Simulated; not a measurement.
Reactions of C3H8OSi, SMILES `CC[Si]OC`.

Gas-phase electronic energies from the program, PBE0-D4/def2-TZVP geometries. CCSD(T)/CBS is the MP2 limit (def2-TZVPP, def2-QZVPP) plus CCSD(T) − MP2 in def2-TZVPP, frozen cores. This one scheme is used for every species. Each species was taken in one conformer, which may not be the lowest.

(1) Order these by ΔE at CCSD(T)/CBS, lowest first. (Best estimate.)
A. `CC[Si]OC` + NH₃ → `CC[Si]N` + CH₃OH
B. `CC[Si]OC` + `F[SiH3]` → `CO[SiH]` + `CC[SiH2]F`
C. `CC[Si]OC` + H₂O → `CO[Si]O` + `CC`
D. `CC[Si]OC` → `O[SiH]1CCC1`

Largest T1 diagnostic: 0.015, for `CO[SiH]`.

## Answers

(1) C (-167.4 kJ/mol), D (-139.4 kJ/mol), B (-9.8 kJ/mol), A (+19.1 kJ/mol).

Wall-clock times of runs on species here: PBE0-D4/def2-TZVP vibrational analysis (10 runs), 0.8 s to 4.2 min each. They ran on 2 to 4 threads of AMD EPYC 7R13 (where recorded), plus one NVIDIA H100 GPU for one of the runs. Some shared hosts and GPUs; development build.
